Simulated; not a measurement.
Reactions of `BCOC(F)F`.

Program: an electronic-structure code. Geometries: PBE0-D4/def2-TZVP. ΔE: electronic, gas phase. CBS: MP2 limit from def2 TZ/QZ plus the TZ coupled-cluster correction, frozen cores. This one scheme is used for every species. Functionals use def2-TZVPP. For Br, Ge outer-core shells are correlated without core-valence functions, which leaves a few kJ/mol of doubt a bond. Scalar relativity is left out up to krypton. One conformer a species, not always the lowest. Close contacts that the SMILES don't draw, and that count in the energies: O···B 1.68 Å in `BCO`; Br···B 2.32 Å in `BCBr`.

```csv
reaction,ωB97M-V (kJ/mol),B2PLYP (kJ/mol),CCSD/CBS(def2) (kJ/mol),PBE-D4 (kJ/mol),CCSD(T)/CBS(def2) (kJ/mol)
`BCOC(F)F` + `N[SiH3]` → `FC(F)N[SiH3]` + `BCO`,3,7,10,-4,5
`BCOC(F)F` + HBr → `BCBr` + `OC(F)F`,-55,-58,-56,-65,-61
`BCOC(F)F` + `[NH2][GeH3]` → `B[NH][GeH3]` + `COC(F)F`,-150,-154,-150,-149,-152
`BCOC(F)F` + `[OH][AlH][Cl]` → `BC[O][AlH][Cl]` + `OC(F)F`,2,3,4,0,5
`BCOC(F)F` + `CNC` → `BN(C)C` + `COC(F)F`,-163,-168,-164,-165,-167
`BCOC(F)F` + `CCN` → `BNCC` + `COC(F)F`,-159,-165,-159,-161,-161
`BCOC(F)F` + `C[CH2][ZnH]` → `[BH2][Zn][CH2]C` + `COC(F)F`,29,25,21,28,21
`BCOC(F)F` + `C[SiH](F)P` → `BP[SiH](C)F` + `COC(F)F`,-41,-48,-46,-53,-49
`BCOC(F)F` + `OC(F)CF` → `FCC(F)OC(F)F` + `BCO`,15,18,20,11,16
`BCOC(F)F` + `CCN[SiH3]` → `BN([SiH3])CC` + `COC(F)F`,-146,-149,-147,-147,-151
```

Largest T1 diagnostic: 0.015, for `BP[SiH](C)F`.

Wall times of runs on species here (2 to 15 atoms): PBE-D4/def2-TZVPP single point (24 runs), 0.55 to 9.5 s each on 2 to 4 threads, plus one NVIDIA H100 GPU for one of the runs; PBE0-D4/def2-TZVP vibrational analysis (20 runs), 3.5 s to 7.2 min each on 2 to 4 threads, plus one NVIDIA H100 GPU for one of the runs. They ran on various AMD EPYC and Arm Neoverse processors (where recorded). Some hosts and some GPUs were shared, so the times are rough. The program was a development build.
